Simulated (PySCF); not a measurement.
Level of theory: TPSSh-D3(BJ)/def2-TZVP // PBE0-D3(BJ)/def2-TZVP (PySCF 2.14.0).

```python
import json, numpy as np
from pyscf import gto, dft
from fastk import lowrank_exchange
atoms = """
N      0.661177    -0.028121     0.201828
C     -0.631207     0.027558    -0.187443
O     -1.566990     0.219428     0.548672
H      0.888205     0.096836     1.174012
H      1.397843    -0.191347    -0.459365
H     -0.749029    -0.124354    -1.277705
"""
def scf(charge, spin, dm0=None):
    mol = gto.M(atom=atoms, basis='def2-tzvp', ecp={}, charge=charge, spin=spin, verbose=4, max_memory=5040)
    mf = dft.KS(mol, xc='tpssh').density_fit(auxbasis="def2-universal-jkfit")
    mf.disp = 'd3bj'
    mf.grids.level = 3
    mf.conv_tol = 1e-8
    mf.max_cycle = 60
    mf.kernel(dm0)
    if not mf.converged:
        mf = mf.newton().run(mf.mo_coeff, mf.mo_occ).undo_soscf()
    return mf
mf = scf(0, 0)
lowrank_exchange(mf)  # same exchange matrices as the stock routine, built faster for response steps
e, occ = np.ravel(mf.mo_energy), np.ravel(mf.mo_occ)
ev = 27.211386245988
occupied, empty = np.sort(e[occ > 0]) * ev, np.sort(e[occ == 0]) * ev
print("highest occupied levels (eV):", np.round(occupied[-6:], 3))
print("lowest empty levels (eV):", np.round(empty[:6], 3))
res = dict(converged=bool(mf.converged), energy=mf.e_tot, dispersion=float(mf.get_dispersion()) if mf.do_disp() else 0.0, nlc=bool(mf.do_nlc()), nao=mf.mol.nao, cycles=mf.cycles,
           occupied=occupied[-8:].tolist(), empty=empty[:8].tolist(), dipole=mf.dip_moment().tolist(), s2=float(mf.spin_square()[0]),
           mulliken=mf.mulliken_pop(verbose=3)[1].tolist(), meta_lowdin=mf.mulliken_meta(verbose=3)[1].tolist())
mf.grids = dft.gen_grid.Grids(mf.mol).set(level=2).build()  # coarser grid for the response steps
for singlet, n in ((True, 6), (False, 3)):
    td = mf.TDA(); td.singlet = singlet; td.nstates = n; td.conv_tol = 1e-4; td.kernel(); td.analyze(verbose=3)
    res["singlets" if singlet else "triplets"] = dict(e=(td.e * ev).tolist(), converged=np.ravel(td.converged).tolist(), f=td.oscillator_strength().tolist() if singlet else None)
json.dump(res, open("result.json", "w"))
```

Output (fastk is a local helper that only speeds up exchange builds; the second block of atomic charges is the meta-Löwdin one):

```
nuclear repulsion = 71.5359443115921
number of shells = 45
number of NR pGTOs = 162
number of NR cGTOs = 111
basis = def2-tzvp
ecp = {}

******** <class 'pyscf.df.df_jk.DFRKS'> ********
method = DFRKS
initial guess = minao
damping factor = 0
level_shift factor = 0
DIIS = <class 'pyscf.scf.diis.CDIIS'>
diis_start_cycle = 1
diis_space = 8
diis_damp = 0
SCF conv_tol = 1e-08
SCF conv_tol_grad = None
SCF max_cycles = 60
direct_scf = False
XC library pyscf.dft.libxc version 7.1.2
    S. Lehtola, C. Steigemann, M. J. T. Oliveira, and M. A. L. Marques,  SoftwareX 7, 1–5 (2018)
XC functionals = tpssh
    V. N. Staroverov, G. E. Scuseria, J. Tao, and J. P. Perdew,  J. Chem. Phys. 119, 12129 (2003)
radial grids:
    Treutler-Ahlrichs [JCP 102, 346 (1995); DOI:10.1063/1.469408] (M4) radial grids

becke partition: Becke, JCP 88, 2547 (1988); DOI:10.1063/1.454033
grids dens level: 3
symmetrized grids: False
small_rho_cutoff = 0
Initial guess from minao.
tot grids = 71528
******** <class 'pyscf.df.df.DF'> ********
auxbasis = def2-universal-jkfit
Calc dispersion correction with DFTD3.
Parameters: xc=tpssh, version=d3bj, atm=False
init E= -170.298052682991
  HOMO = -0.329209806718289  LUMO = -0.0649871943832103  gap/eV = 7.18986
cycle= 1 E= -169.826066503585  delta_E= 0.472  |g|= 0.865  |ddm|= 1.79
  HOMO = -0.0574610821006551  LUMO = 0.0238138438348869  gap/eV = 2.21160
cycle= 2 E= -168.682537504716  delta_E= 1.14  |g|= 2.38  |ddm|= 5.94
  HOMO = -0.250051215608818  LUMO = 0.0074858310639172  gap/eV = 7.00794
cycle= 3 E= -169.957370978413  delta_E= -1.27  |g|= 0.253  |ddm|= 5.57
  HOMO = -0.246849856897558  LUMO = -0.00208580724105279  gap/eV = 6.66037
cycle= 4 E= -169.9650638981  delta_E= -0.00769  |g|= 0.185  |ddm|= 0.235
  HOMO = -0.244906084772786  LUMO = 0.00228918433403535  gap/eV = 6.72653
cycle= 5 E= -169.971741661415  delta_E= -0.00668  |g|= 0.0207  |ddm|= 0.0894
  HOMO = -0.243985595304128  LUMO = 0.00543091430780862  gap/eV = 6.78697
cycle= 6 E= -169.971828274963  delta_E= -8.66e-05  |g|= 0.00778  |ddm|= 0.0148
  HOMO = -0.245402499338695  LUMO = 0.00422788699021126  gap/eV = 6.79279
cycle= 7 E= -169.971843084858  delta_E= -1.48e-05  |g|= 0.00147  |ddm|= 0.00913
  HOMO = -0.245410605072049  LUMO = 0.0043259148621253  gap/eV = 6.79568
cycle= 8 E= -169.971843514224  delta_E= -4.29e-07  |g|= 0.000237  |ddm|= 0.000959
  HOMO = -0.24543451976529  LUMO = 0.00430037247219417  gap/eV = 6.79563
cycle= 9 E= -169.971843526688  delta_E= -1.25e-08  |g|= 2.73e-05  |ddm|= 0.000255
  HOMO = -0.2454337159514  LUMO = 0.00430225023347575  gap/eV = 6.79566
cycle= 10 E= -169.971843526823  delta_E= -1.36e-10  |g|= 6.86e-06  |ddm|= 1.97e-05
  HOMO = -0.2454357542548  LUMO = 0.00430138981117167  gap/eV = 6.79569
Extra cycle  E= -169.971843526786  delta_E= 3.76e-11  |g|= 1.52e-05  |ddm|= 1.84e-05
converged SCF energy = -169.971843526786
highest occupied levels (eV): [-14.854 -12.737 -10.841 -10.756  -7.289  -6.679]
lowest empty levels (eV): [0.117 0.685 1.603 2.924 3.837 5.276]
Calc dispersion correction with DFTD3.
Parameters: xc=tpssh, version=d3bj, atm=False
Dipole moment(X, Y, Z, Debye):  3.69533, -0.50637, -1.22060
 ** Mulliken atomic charges  **
charge of    0N =     -0.40530
charge of    1C =      0.17755
charge of    2O =     -0.33187
charge of    3H =      0.25083
charge of    4H =      0.24935
charge of    5H =      0.05943
 ** Mulliken atomic charges  **
charge of    0N =     -0.42141
charge of    1C =      0.32014
charge of    2O =     -0.46880
charge of    3H =      0.25183
charge of    4H =      0.24833
charge of    5H =      0.06991
tot grids = 49528

******** <class 'pyscf.tdscf.rks.TDA'> for <class 'pyscf.df.df_jk.DFRKS'> ********
nstates = 6 singlet
deg_eia_thresh = 1.000e-03
wfnsym = None
conv_tol = 0.0001
eigh lindep = 1e-12
eigh level_shift = 0
eigh max_cycle = 100

Excitation energies (eV)
[5.86505835 6.94060097 7.41586468 7.86129111 8.26657726 8.70276803]

** Singlet excitation energies and oscillator strengths **
Excited State   1:      5.86506 eV    211.39 nm  f=0.0014
Excited State   2:      6.94060 eV    178.64 nm  f=0.0100
Excited State   3:      7.41586 eV    167.19 nm  f=0.0087
Excited State   4:      7.86129 eV    157.71 nm  f=0.1284
Excited State   5:      8.26658 eV    149.98 nm  f=0.0008
Excited State   6:      8.70277 eV    142.47 nm  f=0.4355

******** <class 'pyscf.tdscf.rks.TDA'> for <class 'pyscf.df.df_jk.DFRKS'> ********
nstates = 3 triplet
deg_eia_thresh = 1.000e-03
wfnsym = None
conv_tol = 0.0001
eigh lindep = 1e-12
eigh level_shift = 0
eigh max_cycle = 100

Excitation energies (eV)
[5.27482484 5.58451527 6.73378763]

** Triplet excitation energies and oscillator strengths **
Excited State   1:      5.27482 eV    235.05 nm  f=0.0000
Excited State   2:      5.58452 eV    222.01 nm  f=0.0000
Excited State   3:      6.73379 eV    184.12 nm  f=0.0000
```

Cost: around 90 core-seconds (rough).
